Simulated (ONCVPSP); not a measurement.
## Pseudopotential generation for tin (Sn): ONCV, LDA (Perdew-Zunger), scalar-relativistic.

* Element: tin (Sn)
* Generator: ONCVPSP 4.0.1
* Type: optimised norm-conserving Vanderbilt (ONCV)
* Functional: LDA (Perdew-Zunger)
* Relativity: scalar-relativistic
* Frozen core: [Kr] 4d10
* Valence charge: 4
* Reference configuration: 5s2 5p1 (charge +1)
* Partial waves: 5s: rc 1.75 bohr, ncon 4, nbas 7, qcut 3.5 1/bohr, 2 projectors, debl 2.3 Ha; 5p: rc 2.40 bohr, ncon 5, nbas 9, qcut 3.5 1/bohr, 2 projectors, debl 0.6 Ha
* Local potential: polynomial inside 1.60 bohr (lpopt 5, dvloc0 0 Ha)
* Core correction: Teter function, fcfact 3.75, rcfact 1.35

All-electron outer shells of the reference configuration (LDA (Perdew-Zunger), scalar-relativistic, ld1.x):

```tsv
shell	level (eV)	outermost node (bohr)	outermost maximum (bohr)
4p	-97.62	0.41	0.79
4d	-33.93	0.39	0.88
5s	-18.16	0.98	1.97
5p	-10.53	1.08	2.40
```

Results:

```
Cutoffs needed             : 8.1 Ha and 37 Ha (the cutoffs (Ha) at which the residual kinetic energy of the hardest occupied pseudo-wave falls to 1 and 0.1 mHa per electron)
Ghost test                 : no bound ghost flagged; GHOST(+) flagged for s at 22.3 eV, p at 58.0 eV
Largest excitation error   : -153 meV (all-electron minus pseudo) for 5s1 5p0, out of 4 test configurations
rms error of d²Exc/dni dnj : 12.19 mHa without and 3.46 mHa with the model core
```

Generation and tests took about 2 s on one core of a shared server CPU.
